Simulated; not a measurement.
A set of 12 reactions (redistribution), with CCSD(T)/CBS values in kJ/mol:

| reaction | ΔE |
| --- | --- |
| `FC([SiH3])[SiH2]Cl` + `C[NH][Al]([F])[Cl]` → `CN[SiH2]Cl` + `F[CH]([SiH3])[Al]([F])[Cl]` | 25.2 |
| `O[SiH2]/N=C/F` + `C[SiH2][Al]([CH3])[OH]` → `[CH3][Al]([OH])[SiH2]O` + `C[SiH2]/N=C/F` | 21.0 |
| `C[SiH](S)CO` + `N[SiH](O)F` → `C[SiH](O)S` + `N[SiH](F)CO` | 12.0 |
| `CO[Si]OC` + `[OH][Y]([OH])[OH]` → `CO[Si]O` + `C[O][Y]([OH])[OH]` | -13.6 |
| `COB(C)Br` + `B[CH](C)[GeH3]` → `BB(C)OC` + `C[CH]([GeH3])Br` | 191.1 |
| `C[Se][AlH][BH]S` + `[CH3][Zr]([OH])([OH])[OH]` → `C[Se][Zr]([OH])([OH])[OH]` + `[CH3][AlH][BH]S` | -5.3 |
| `[CH3][AlH][C]#N` + `[F][AlH][O][SiH3]` → `[CH3][AlH][AlH][F]` + `N#CO[SiH3]` | 332.1 |
| `C[SiH2][AlH][F]` + `OB[TeH]` → `O[BH][AlH][F]` + `C[SiH2][TeH]` | 22.3 |
| `[SiH3][SiH]1C=N1` + `OBCCBr` → `BrC[SiH]1C=N1` + `OBC[SiH3]` | -35.6 |
| `[AlH2][NH][SiH2][SiH3]` + `C=[C]([AlH2])S` → `C=C(S)[SiH2][SiH3]` + `[AlH2][NH][AlH2]` | -36.8 |
| `CCB(F)Cl` + `[SiH3][Se][GeH3]` → `F[B](Cl)[GeH3]` + `CC[Se][SiH3]` | 122.8 |
| `CB(N)O` + `FC[TeH]` → `NB(O)F` + `CC[TeH]` | -184.0 |

Computed with an electronic-structure code on PBE0-D4/def2-TZVP structures; ΔE is electronic, products minus reactants. CCSD(T)/CBS is the MP2 limit (def2-TZVPP, def2-QZVPP) plus CCSD(T) − MP2 in def2-TZVPP, frozen cores. This one scheme is used for every species. Double bonds are as drawn, so ΔE can hold a change between cis and trans. Functionals use def2-TZVPP. B3LYP here is the variant with VWN-RPA as its local correlation; programs differ in this. Elements past krypton have def2 core potentials. For Br, Ge, Se, Te, Y, Zr outer-core shells are correlated without core-valence functions, which leaves a few kJ/mol of doubt a bond. Scalar relativity is left out up to krypton. Each species was taken in one conformer, which may not be the lowest.

(1) Give the mean, mean absolute and largest difference (level minus CCSD(T)/CBS, kJ/mol) for: PBE0-D4, B3LYP-D4, ωB97X-V, ωB97M-V, B2PLYP, PBE, r2SCAN, B3LYP, MP2/def2-TZVPP, CCSD(T)/def2-TZVPP, HF/def2-QZVPP, MP2/def2-QZVPP, SCS-MP2/def2-QZVPP, MP2/CBS(def2). (Best estimate.)

The largest T1 diagnostic in the set is 0.017, for `[SiH3][SiH]1C=N1` (customary mark 0.02).

CCSD(T)/CBS is a level of theory with its own doubt, and the functionals carry their triple-zeta basis error, so these figures describe this set and don't rank the functionals.

Answers

(1) Computed: 
```tsv
level	mean	mean absolute	largest
PBE0-D4	-1.4	6.3	-39.7
B3LYP-D4	-1.0	3.9	-15.5
ωB97X-V	-1.4	4.0	-17.5
ωB97M-V	0.0	3.0	8.0
B2PLYP	-0.8	2.4	-6.5
PBE	-2.7	9.8	-53.5
r2SCAN	0.6	4.6	-16.7
B3LYP	-1.7	5.1	-16.8
MP2/def2-TZVPP	0.4	4.9	12.2
CCSD(T)/def2-TZVPP	-0.4	2.0	4.7
HF/def2-QZVPP	-1.3	7.5	18.9
MP2/def2-QZVPP	0.6	4.5	15.1
SCS-MP2/def2-QZVPP	-0.4	3.1	13.0
MP2/CBS(def2)	0.8	4.6	16.0
```

Wall-clock times of runs on species here (6 to 14 atoms): PBE0-D4/def2-TZVPP single point (48 runs), 1.3 to 7 s each on 2 to 4 threads, plus one NVIDIA H100 GPU for one of the runs; wB97X-V/def2-TZVPP single point (48 runs), 3.2 to 17 s each on 2 to 4 threads, plus one NVIDIA H100 GPU for one of the runs; MP2/def2-QZVPP single point (44 runs), 3.9 to 48 s each on 2 to 4 threads, plus one NVIDIA H100 GPU for 2 of the runs; PBE0-D4/def2-TZVP vibrational analysis (37 runs), 39 s to 5.1 min each on 2 to 4 threads, plus one NVIDIA H100 GPU for one of the runs. They ran on various AMD EPYC, Arm Neoverse and Intel Xeon processors (where recorded). Some hosts and some GPUs were shared, so the times are rough. The program was a development build.
